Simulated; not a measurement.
Species: GeClF, charge 0, singlet. GeClF (SMILES [F][Ge][Cl]).
B3LYP-D3(BJ)/def2-TZVP minimum from the program:
```
Ge
F 1 1.7616
Cl 1 2.2028 2 98.70
```

Total energies in def2-SVP, 18 correlated electrons, 20 frozen orbitals. Open shells are spin-unrestricted; no spin-orbit coupling. Correlated methods leave the cores frozen (noble-gas shells, and filled d and f shells in the p block). No relativity.

| method | program | energy (Eh) | minus CCSDT(Q) (mEh) |
|---|---|---|---|
| HF | unnamed code | -2633.89143 | 426.92 |
| MP2 | unnamed code | -2634.28566 | 32.69 |
| CCSD | unnamed code | -2634.30698 | 11.37 |
| CCSD(T) | unnamed code | -2634.31641 | 1.93 |
| CCSDT(Q) | unnamed code | -2634.31835 | 0.00 |

Rough core times of the program's runs on a shared machine: CCSD(T) under 20 s, CCSDT(Q) 50 s.
